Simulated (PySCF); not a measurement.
Choosing a molecule for a target property.

Species are written as SMILES; each is one conformer at its optimised geometry, gas phase, non-relativistic unless stated; the electronic structure was computed with PySCF and density fitting.

The conformers computed, where there is a choice (atom-mapped SMILES and torsion angles):
- `[CH3:1][S:2]/[C:3]([CH3:4])=[C:5](/[CH3:6])[SiH2:7][O:8][CH:9]=[O:10]`: C1–S2–C3–C4 -79°, C3–C5–Si7–O8 -69°, C5–Si7–O8–C9 -177°, Si7–O8–C9–O10 1°
- `[CH2:1]=[C:2]1[C@@H:3]([CH2:4][CH3:5])[C@H:6]1[SiH2:7][OH:8]`: C2–C3–C4–C5 -85°, C3–C6–Si7–O8 62°, H–O8–Si7–C6 46°
- `[CH2:1]=[C:2]([CH3:3])/[C:4]([CH3:5])=[CH:6]\[O:7][SiH3:8]`: C1–C2–C4–C5 -7°, C4–C6–O7–Si8 -179°
- `[CH3:1][O:2][CH2:3]/[C:4]([CH3:5])=[C:6](\[SiH3:7])[CH2:8][F:9]`: C1–O2–C3–C4 -75°, O2–C3–C4–C5 146°, C4–C6–C8–F9 -152°
- `[CH3:1][CH2:2][Si:3]([NH2:4])([NH2:5])[S:6][SiH3:7]`: C1–C2–Si3–N4 171°, C2–Si3–S6–Si7 55°, H–N4–Si3–C2 61°, H–N4–Si3–C2 -164°, H–N5–Si3–C2 180°, H–N5–Si3–C2 47°
- `[CH3:1][SiH2:2][O:3][CH2:4]/[C:5]([CH3:6])=[CH:7]\[CH2:8][F:9]`: C1–Si2–O3–C4 -178°, Si2–O3–C4–C5 -176°, O3–C4–C5–C6 47°, C5–C7–C8–F9 -56°

The conformers of `C[Si]1(C)C[C@@H](CF)CO1` aren't listed.

(1) Wanted: smallest rotational constant below 0.6 GHz (GFN2-xTB) and dipole moment above 1.4 D (PBE0/pcSseg-1), at GFN2-xTB geometries. Which candidate meets both?
A. `C(=C)(/C(C)=C\O[SiH3])C`
B. `C/C(SC)=C(/[SiH2]OC=O)C`
C. `C=C1[C@@H](CC)[C@H]1[SiH2]O`
D. `COC/C(C)=C(\[SiH3])CF`

(2) Wanted: HOMO–LUMO gap below 6 eV (PBE0/pcSseg-1) and HOMO energy above -7.1 eV (PBE0/pcSseg-1), at GFN2-xTB geometries. Which candidate meets both?
A. `C(/COC)(C)=C(/[SiH3])CF`
B. `C1[C@H](CF)C[Si](C)(C)O1`
C. `CC[Si](N)(N)S[SiH3]`
D. `CS/C(C)=C(/C)[SiH2]OC=O`
E. `C[SiH2]OC/C(C)=C\CF`

Answers

(1) B. Computed values:
```csv
species,smallest rotational constant,dipole moment
C/C(SC)=C(/[SiH2]OC=O)C,0.521 GHz,4.01 D
C(=C)(/C(C)=C\O[SiH3])C,0.731 GHz,1.52 D
COC/C(C)=C(\[SiH3])CF,0.784 GHz,3.82 D
C=C1[C@@H](CC)[C@H]1[SiH2]O,1.020 GHz,1.36 D
```

(2) D. Computed values:
```
                 species  HOMO–LUMO gap  HOMO energy
 CS/C(C)=C(/C)[SiH2]OC=O        5.69 eV     -6.64 eV
 C(/COC)(C)=C(/[SiH3])CF        6.82 eV     -7.19 eV
     C[SiH2]OC/C(C)=C\CF        7.18 eV     -7.34 eV
     CC[Si](N)(N)S[SiH3]        7.44 eV     -7.04 eV
C1[C@H](CF)C[Si](C)(C)O1        8.77 eV     -7.56 eV
```

Run times: 7 timed runs behind this (PBE0/pcSseg-1 NMR shielding; inputs of 19 to 22 atoms) needed 54 s to 1.9 min of wall time each (median 68 s), on one thread of various Arm Neoverse processors. The hosts were shared with other jobs.
